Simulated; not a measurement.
Born–Oppenheimer molecular dynamics of C₂H₁₁NSi (15 atoms, charge 0, multiplicity 1). It starts from a rough guess of a transition structure, not a stationary point.

All numbers below come from an electronic-structure code, UKS PBE0/6-31G.

```json
{
  "ensemble": "NVE (velocity Verlet)",
  "time step": "0.5 fs",
  "steps asked": "150",
  "starting velocities drawn for": "600 K",
  "seed": "187785"
}
```

Frames 0.5 fs apart, positions in Å.

Velocities at 45 fs (Å/ps):

```
Si 4.10 3.22 -9.15
H -34.33 -50.30 46.45
C -6.59 -2.45 4.33
C -7.86 -2.28 -6.75
H -0.33 10.56 -24.58
H -53.23 -89.80 84.90
N 11.65 7.09 14.97
H 11.25 -1.49 -6.23
H -1.12 -13.93 -19.33
H 7.60 25.09 12.76
H -26.75 -7.59 9.57
H -22.22 11.82 -29.95
H -23.14 15.96 -2.91
H 48.15 -8.71 -3.43
H -9.77 -23.56 8.61
```

```xyz
15
Properties=species:S:1:pos:R:3 time_fs=45 energy_less_start_eV=-1.264 T=1354
Si -0.450 0.110 0.010
H -1.676 -3.503 4.655
C 0.076 -1.600 -0.467
C -0.509 1.392 -1.461
H -1.844 0.137 0.433
H -2.389 -3.444 4.532
N 1.038 0.610 1.287
H 0.353 -1.822 -1.452
H -0.759 -2.322 -0.290
H 0.896 -1.965 0.166
H -0.616 2.421 -1.014
H 0.269 1.331 -2.179
H -1.468 1.238 -1.940
H 1.141 1.356 1.932
H 1.645 -0.119 1.606
15
Properties=species:S:1:pos:R:3 time_fs=45.5 energy_less_start_eV=-1.234 T=1335
Si -0.448 0.112 0.005
H -1.692 -3.528 4.679
C 0.073 -1.601 -0.464
C -0.513 1.391 -1.464
H -1.845 0.142 0.421
H -2.416 -3.489 4.575
N 1.043 0.614 1.295
H 0.359 -1.823 -1.458
H -0.759 -2.328 -0.299
H 0.900 -1.952 0.172
H -0.629 2.416 -1.009
H 0.259 1.337 -2.194
H -1.480 1.245 -1.942
H 1.165 1.353 1.930
H 1.640 -0.132 1.610
15
Properties=species:S:1:pos:R:3 time_fs=46 energy_less_start_eV=-1.217 T=1325
Si -0.446 0.114 0.001
H -1.707 -3.554 4.702
C 0.069 -1.603 -0.462
C -0.517 1.390 -1.467
H -1.848 0.147 0.412
H -2.445 -3.534 4.617
N 1.048 0.617 1.302
H 0.367 -1.822 -1.466
H -0.759 -2.333 -0.308
H 0.903 -1.939 0.179
H -0.640 2.410 -1.006
H 0.251 1.343 -2.211
H -1.493 1.252 -1.945
H 1.186 1.354 1.930
H 1.635 -0.146 1.613
15
Properties=species:S:1:pos:R:3 time_fs=46.5 energy_less_start_eV=-1.203 T=1316
Si -0.443 0.116 -0.004
H -1.723 -3.579 4.726
C 0.066 -1.605 -0.459
C -0.522 1.389 -1.470
H -1.853 0.152 0.406
H -2.473 -3.579 4.659
N 1.053 0.619 1.308
H 0.376 -1.820 -1.478
H -0.758 -2.338 -0.317
H 0.906 -1.926 0.185
H -0.650 2.401 -1.004
H 0.245 1.349 -2.228
H -1.505 1.258 -1.948
H 1.207 1.359 1.931
H 1.630 -0.162 1.615
15
Properties=species:S:1:pos:R:3 time_fs=47 energy_less_start_eV=-1.183 T=1304
Si -0.440 0.118 -0.008
H -1.739 -3.604 4.749
C 0.062 -1.608 -0.456
C -0.527 1.388 -1.472
H -1.859 0.157 0.401
H -2.501 -3.624 4.701
N 1.058 0.622 1.314
H 0.385 -1.817 -1.490
H -0.756 -2.341 -0.325
H 0.908 -1.912 0.191
H -0.658 2.392 -1.003
H 0.240 1.356 -2.246
H -1.518 1.264 -1.952
H 1.226 1.369 1.933
H 1.624 -0.178 1.616
15
Properties=species:S:1:pos:R:3 time_fs=47.5 energy_less_start_eV=-1.153 T=1286
Si -0.436 0.121 -0.012
H -1.757 -3.629 4.773
C 0.059 -1.611 -0.453
C -0.532 1.387 -1.474
H -1.867 0.161 0.398
H -2.527 -3.668 4.744
N 1.062 0.623 1.319
H 0.394 -1.812 -1.502
H -0.753 -2.343 -0.331
H 0.909 -1.898 0.196
H -0.664 2.382 -1.003
H 0.236 1.363 -2.262
H -1.530 1.268 -1.956
H 1.244 1.382 1.937
H 1.616 -0.194 1.616
15
Properties=species:S:1:pos:R:3 time_fs=48 energy_less_start_eV=-1.111 T=1261
Si -0.433 0.123 -0.016
H -1.777 -3.655 4.796
C 0.055 -1.614 -0.451
C -0.537 1.387 -1.476
H -1.874 0.166 0.397
H -2.550 -3.713 4.786
N 1.066 0.625 1.325
H 0.403 -1.805 -1.512
H -0.751 -2.345 -0.337
H 0.910 -1.885 0.201
H -0.669 2.371 -1.004
H 0.231 1.370 -2.278
H -1.540 1.271 -1.960
H 1.260 1.397 1.940
H 1.608 -0.209 1.615
15
Properties=species:S:1:pos:R:3 time_fs=48.5 energy_less_start_eV=-1.062 T=1232
Si -0.429 0.126 -0.020
H -1.799 -3.680 4.819
C 0.052 -1.618 -0.448
C -0.542 1.386 -1.478
H -1.882 0.170 0.398
H -2.572 -3.757 4.829
N 1.069 0.626 1.330
H 0.411 -1.796 -1.520
H -0.749 -2.347 -0.342
H 0.909 -1.872 0.205
H -0.672 2.361 -1.005
H 0.226 1.378 -2.291
H -1.550 1.274 -1.964
H 1.275 1.413 1.944
H 1.597 -0.222 1.613
15
Properties=species:S:1:pos:R:3 time_fs=49 energy_less_start_eV=-1.014 T=1204
Si -0.425 0.130 -0.024
H -1.824 -3.706 4.842
C 0.049 -1.622 -0.446
C -0.548 1.385 -1.480
H -1.890 0.174 0.400
H -2.590 -3.801 4.871
N 1.073 0.626 1.334
H 0.419 -1.786 -1.525
H -0.747 -2.349 -0.345
H 0.907 -1.860 0.208
H -0.674 2.352 -1.006
H 0.220 1.386 -2.302
H -1.557 1.275 -1.967
H 1.288 1.429 1.945
H 1.586 -0.233 1.611
15
Properties=species:S:1:pos:R:3 time_fs=49.5 energy_less_start_eV=-0.975 T=1181
Si -0.421 0.133 -0.028
H -1.852 -3.732 4.866
C 0.047 -1.626 -0.445
C -0.553 1.385 -1.483
H -1.897 0.178 0.404
H -2.607 -3.845 4.913
N 1.076 0.627 1.339
H 0.426 -1.774 -1.527
H -0.746 -2.351 -0.348
H 0.905 -1.849 0.211
H -0.674 2.344 -1.008
H 0.213 1.394 -2.311
H -1.563 1.275 -1.969
H 1.299 1.444 1.945
H 1.573 -0.242 1.608
15
Properties=species:S:1:pos:R:3 time_fs=50 energy_less_start_eV=-0.950 T=1167
Si -0.416 0.136 -0.032
H -1.881 -3.759 4.889
C 0.045 -1.630 -0.443
C -0.559 1.384 -1.485
H -1.903 0.182 0.409
H -2.621 -3.889 4.955
N 1.078 0.627 1.343
H 0.432 -1.762 -1.524
H -0.746 -2.353 -0.349
H 0.901 -1.839 0.214
H -0.673 2.339 -1.008
H 0.205 1.402 -2.317
H -1.567 1.274 -1.971
H 1.309 1.457 1.942
H 1.559 -0.248 1.604
15
Properties=species:S:1:pos:R:3 time_fs=50.5 energy_less_start_eV=-0.943 T=1162
Si -0.412 0.140 -0.035
H -1.911 -3.785 4.913
C 0.043 -1.635 -0.442
C -0.565 1.383 -1.488
H -1.907 0.186 0.415
H -2.635 -3.933 4.998
N 1.081 0.627 1.346
H 0.436 -1.747 -1.518
H -0.747 -2.357 -0.349
H 0.898 -1.830 0.217
H -0.670 2.336 -1.009
H 0.195 1.410 -2.319
H -1.569 1.272 -1.972
H 1.316 1.466 1.936
H 1.544 -0.253 1.601
```

Of the whole run (75 fs, mean temperature of the second half 1361 K): The conserved energy stayed within 0.19 meV per atom of its start (net change 0.029 meV per atom), so the integration is sound. The kinetic energy rose, since the run started high on the potential surface and went downhill. It ends in pieces (C2H9NSi + H2), so much of that is their flight and rotation, not heat. A run of 0.075 ps of so small a system gives no equilibrium averages. The orbitals were unrestricted but ended closed-shell. Limits of this set-up: no polarisation functions.

Time of the run: 11 min on 1 thread of Arm Neoverse V2, with other jobs on the host, peak memory 0.19 GiB.
